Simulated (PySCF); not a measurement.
C5H9O2 (SMILES [CH2]C(C)OC(C)=O), doublet, geometry from GFN2-xTB. Base run: PySCF with MP2/STO-3G.

The PySCF input:
```python
from pyscf import gto, scf, mp

mol = gto.M(
    atom='''
C    -1.93226118   -0.87877838   -1.08309144
C    -1.16615806   -0.14511909   -0.07081910
C    -1.75632854    1.22564485    0.26526519
O     0.19073755    0.01307569   -0.54660046
C     1.17683098   -0.11673203    0.33964215
C     2.51978152    0.05901122   -0.32114520
O     1.00976696   -0.36191531    1.50618197
H    -1.44871035   -1.62616847   -1.67889592
H    -2.96093549   -0.64248765   -1.26083837
H    -1.08549622   -0.72327435    0.87341570
H    -1.76997595    1.85092644   -0.62406514
H    -2.77012522    1.10472935    0.63505391
H    -1.15615889    1.71025297    1.03154598
H     2.90572232   -0.92450228   -0.58295465
H     2.41993657    0.65210946   -1.22451736
H     3.21051858    0.52497187    0.37549431
''',
    basis='sto-3g',
    spin=1,
    verbose=4,
)

mf = scf.UHF(mol)
mf.kernel()

pt = mp.MP2(mf)
pt.kernel()
print('E(MP2) = %.10f' % pt.e_tot)
```

Variants of this job, named by their change:

```tsv
change	ΔE vs base (eV)	SCF-reference <S^2>	SCF cycles	SCF-reference dipole (D)
base	0.00	0.765	18	1.21
charge = 0; multiplicity = 4	5.24	3.771	17	0.59
charge = 0; multiplicity = 6	15.82	8.768	20	2.45
charge = 1; multiplicity = 3	6.57	2.031	18	-
charge = 2; multiplicity = 2	18.46	0.769	19	-
charge = 1; multiplicity = 1	(withheld)	0.000	14	-
charge = -1; multiplicity = 1	6.31	0.000	10	-
```

Question: What belongs in the gaps?

Answer: 
- charge = 1; multiplicity = 1, ΔE vs base (eV): 6.72

Open shells are given as the SCF converged; they aren't shown to be the lowest states, and a large step between rows can be another state.

All states are at the same geometry, so the differences are vertical. Another spin state of an ion may lie lower. Anions depend strongly on diffuse functions, and one that lies above the neutral species isn't bound at this level. A row whose <S^2> is well above S(S+1) is a mixture of spin states.
